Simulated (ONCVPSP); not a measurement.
# Np ONCV: all-electron and pseudo phase curves

ONCVPSP 4.0.1 input, shortened (lines: element, Z, core and valence counts, functional; n l f; lmax; l rc ep ncon nbas qcut; lloc lpopt rc5 dvloc0; l nproj debl; icmod fcfact rcfact), LDA (Perdew-Zunger), non-relativistic:

```
  Np 93.00   13    4        3      upf
    1    0    2.00
    2    0    2.00
    2    1    6.00
    3    0    2.00
    3    1    6.00
    3    2   10.00
    4    0    2.00
    4    1    6.00
    4    2   10.00
    4    3   14.00
    5    0    2.00
    5    1    6.00
    5    2   10.00
    5    3    4.00
    6    0    2.00
    6    1    6.00
    6    2    1.00
    3
    0    2.40    0.00    4    7    5.40
    1    3.10    0.00    4    7    4.10
    2    3.85    0.00    4    9    4.20
    3    1.80    0.00    5    9    9.10
    4    5    1.70    2.00
    0    2    3.20
    1    2    2.80
    2    2    1.80
    3    2    3.30
    3    2.25    1.40
```

In the s channel the program set the typed energies aside and used -1.811, 0.050 Ha. In the p channel the program set the typed energies aside and used -1.290, 0.050 Ha.

The phase is arctan(r·R′/R) of the radial function R(r), unwrapped; energies in Ha, scanned from -3 to 5 Ha. A pole is an energy at which the radial function vanishes at the test radius. The pseudo phase is shifted by a multiple of π to meet the all-electron one at the reference energy, and phase errors are pseudo minus all-electron; the curves can meet again beyond the range given. Levels narrower than the energy grid can be missing from the lists of poles.

```csv
channel,radius (bohr),reference energy (Ha),"poles, all-electron","poles, pseudo",unbroken range about the reference energy with phases within 0.05 rad,phase error 1 Ha above the reference energy (rad)
s,2.43,-1.81,"-1.47, 3.45","-1.47, 3.42",below 1.4,-0.000
p,3.15,-1.29,"-1.19, 1.44","-1.19, 1.39, 3.05",below 2.0,-0.001
d,3.90,-0.56,"-0.45, 1.11, 3.60","-0.45, 1.11, 3.50",below 2.1,-0.000
f,1.83,-0.86,-0.39,-0.39,the whole range,+0.001
```

Note: no bound ghost flagged; GHOST(+) flagged for s at 37.9 eV.

Phases in the s channel:

| E (Ha) | all-electron | pseudo |
| --- | --- | --- |
| -2.98 | 1.210 | 1.210 |
| -2.76 | 1.137 | 1.137 |
| -2.54 | 0.999 | 0.999 |
| -2.32 | 0.644 | 0.644 |
| -2.10 | -0.423 | -0.423 |
| -1.88 | -1.214 | -1.214 |
| -1.66 | -1.466 | -1.466 |
| -1.44 | -1.584 | -1.584 |
| -1.22 | -1.660 | -1.660 |
| -1.00 | -1.722 | -1.722 |
| -0.78 | -1.781 | -1.781 |
| -0.56 | -1.847 | -1.847 |
| -0.34 | -1.932 | -1.932 |
| -0.12 | -2.055 | -2.055 |
| 0.10 | -2.261 | -2.261 |
| 0.32 | -2.649 | -2.650 |
| 0.54 | -3.290 | -3.291 |
| 0.76 | -3.857 | -3.859 |
| 0.98 | -4.167 | -4.169 |
| 1.20 | -4.333 | -4.337 |
| 1.42 | -4.433 | -4.408 |
| 1.64 | -4.500 | -4.498 |
| 1.86 | -4.548 | -4.547 |
| 2.08 | -4.584 | -4.584 |
| 2.30 | -4.614 | -4.614 |
| 2.52 | -4.638 | -4.638 |
| 2.74 | -4.658 | -4.659 |
| 2.96 | -4.677 | -4.678 |
| 3.18 | -4.693 | -4.695 |
| 3.40 | -4.709 | -4.711 |
| 3.62 | -4.724 | -4.727 |
| 3.84 | -4.738 | -4.742 |
| 4.06 | -4.753 | -4.758 |
| 4.28 | -4.769 | -4.776 |
| 4.50 | -4.786 | -4.795 |
| 4.72 | -4.804 | -4.817 |
| 4.94 | -4.826 | -4.845 |

The phases are scanned on a grid, which can step over a narrow ghost, so a range of agreement may be shorter than given.

The ONCVPSP run behind this needed 5.8 s on one thread (processor not recorded).
